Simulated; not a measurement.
Br2Si, charge +1, doublet, at a GFN2-xTB geometry (a state made from the parent by changing its charge; the spin is typed, not shown lowest); HF/6-31G* in the program.

This input is right and runs as meant.

Input for the program:
Input:
```yaml
crystal:
  periodic: [false, false, false]
  atoms:
    - {symbol: Si, position_ang: [-0.01521577, -0.00237586, 0.77983544]}
    - {symbol: Br, position_ang: [1.07276535, -1.63797801, -0.14008693]}
    - {symbol: Br, position_ang: [-1.06667904, 1.63892835, -0.17184725]}
basis:
  gaussian:
    orbitals: 6-31G*
hamiltonian:
  xc: hf
total_charge: 1
magnetization: {spin_polarized: true, initial_magnetization: 1}
```

It converges to -5432.87243 Eh.

Edit:
Input:
```diff
   gaussian:
-    orbitals: 6-31G*
+  orbitals: 6-31G*
 hamiltonian:
```

### Question
Predict the outcome of the edited job.

### Answer
The block under gaussian lost its indent. The program stops before any SCF cycle: `Error: YAML parse error: error: line 8 column 11: 'gaussian:' is empty; name the basis at 'orbitals', or remove the key`.

Edit:
Input:
```diff
   atoms:
-    - {symbol: Si, position_ang: [-0.01521577, -0.00237586, 0.77983544]}
-    - {symbol: Br, position_ang: [1.07276535, -1.63797801, -0.14008693]}
-    - {symbol: Br, position_ang: [-1.06667904, 1.63892835, -0.17184725]}
+    - {symbol: Si, position_ang: [-0.02875364, -0.00448972, 1.47367540]}
+    - {symbol: Br, position_ang: [2.02723271, -3.09532984, -0.26472593]}
+    - {symbol: Br, position_ang: [-2.01573125, 3.09712572, -0.32474424]}
 basis:
```

### Question
What happens when this is run?

### Answer
Coordinates in bohr were typed under position_ang. The run ends without an error, but with the wrong result: -5432.73893 Eh against -5432.87243 Eh for the correct input (83.8 kcal/mol). Signs: <S^2> 1.77 in place of 0.77.

Edit:
```diff
 total_charge: 1
-magnetization: {spin_polarized: true, initial_magnetization: 1}
```

### Question
What does the program do after this edit?

### Answer
The magnetization block was left out for an open shell. The run ends without an error, but with the result of another method (restricted open-shell): -5432.86901 Eh against -5432.87243 Eh for the correct input (2.14 kcal/mol). Signs: <S^2> 0.75 in place of 0.77.

Edit:
Input:
```diff
-    - {symbol: Br, position_ang: [-1.06667904, 1.63892835, -0.17184725]}
+    - {symbol: Br, position_ang: [-0.33065475, 0.49001540, 0.49433063]}
 basis:
```

### Question
What does the program do after this edit?

### Answer
Two atoms were placed far too close. The run ends without an error, but with the wrong result: -5415.68066 Eh against -5432.87243 Eh for the correct input (17.19 Eh). Signs: <S^2> 0.76 in place of 0.77.
